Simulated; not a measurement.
Values are calculated unless marked as measured or tabulated.
Species: Cf+. Configuration: [Hg] 5f10 6p5.5 7s1 7p0.5 (fractional occupations, a model configuration). Level of theory: scalar-relativistic Kohn-Sham, LDA (Slater exchange, VWN5 correlation), spin-polarised, spherical densities, finite nucleus; open shells are filled with parallel spins first (spin-orbit coupling, left out, can overturn this in heavy ions); Fermi nuclear charge, rms radius 5.84 fm (estimated from 0.836 A^(1/3) + 0.57 fm) (a radial shooting solver on a logarithmic mesh with Libxc functionals).

X-ray form factor f0, the Fourier transform of the density (f0(0) = 97):

sin(theta)/lambda (1/angstrom)  f0 (electrons)
0.05                                    95.659
0.1                                     92.317
0.15                                    88.032
0.2                                     83.373
0.25                                    78.640
0.3                                     74.052
0.4                                     65.831
0.5                                     59.059
0.6                                     53.479
0.8                                     44.771
1                                       38.262
1.25                                    32.021
1.5                                     26.994
2                                       19.534

Run time: the run behind this took 0.5 s of wall time on one thread (processor not recorded).
